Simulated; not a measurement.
Compare A (`NC[SiH2][GeH3]`) with its isomer B (`[SiH3]N[CH2][GeH3]`).

Computed with an electronic-structure code on PBE0-D4/def2-TZVP structures; ΔE is electronic, products minus reactants. CCSD(T)/CBS adds triple-zeta CCSD(T) − MP2 to the extrapolated MP2 energy (def2 sets, frozen cores). DFT in def2-TZVPP. B3LYP here is the variant with VWN-RPA as its local correlation; programs differ in this. For Ge outer-core shells are correlated without core-valence functions, which leaves a few kJ/mol of doubt a bond. Scalar relativity is left out up to krypton. One conformer a species, not always the lowest.

Q: Which is lower in electronic energy at CCSD(T)/CBS, and by how much? (Estimate.)

A: Computed: B, by 4.5 kcal/mol.

Q: Give E(B) − E(A) in kcal/mol with B3LYP-D4, B3LYP, HF/def2-TZVPP, MP2/def2-TZVPP, CCSD/def2-TZVPP, B2PLYP, PBE0-D4. (Best estimate.)

A: The calculation gave: B3LYP-D4 -4.4, B3LYP -4.5, HF/def2-TZVPP -8.0, MP2/def2-TZVPP -6.4, CCSD/def2-TZVPP -5.3, B2PLYP -5.3, PBE0-D4 -1.6. None reverses the order clearly.

Largest T1 diagnostic: 0.011.

From PBE to PBE0 (25 % exact exchange), in def2-TZVPP and without D4, E(B) − E(A) moves by −0.9 kcal/mol. In def2-TZVPP, CCSD(T) changes the Hartree–Fock value by +3.0 kcal/mol (the triples alone add +0.3 kcal/mol) and MP2 changes it by +1.6 kcal/mol.

Wall times of runs on species here (13 atoms): PBE0-D4/def2-TZVPP single point (2 runs), 4.2 to 4.4 s each; B3LYP-D4/def2-TZVPP single point (2 runs), 6.5 to 7 s each; PBE0-D4/def2-TZVP vibrational analysis, 2.3 min; CCSD(T)/def2-TZVPP single point (2 runs), 4.7 to 5.3 min each. They ran on 4 threads of Arm Neoverse V1 (where recorded). Some hosts were shared, and the program was a development build.
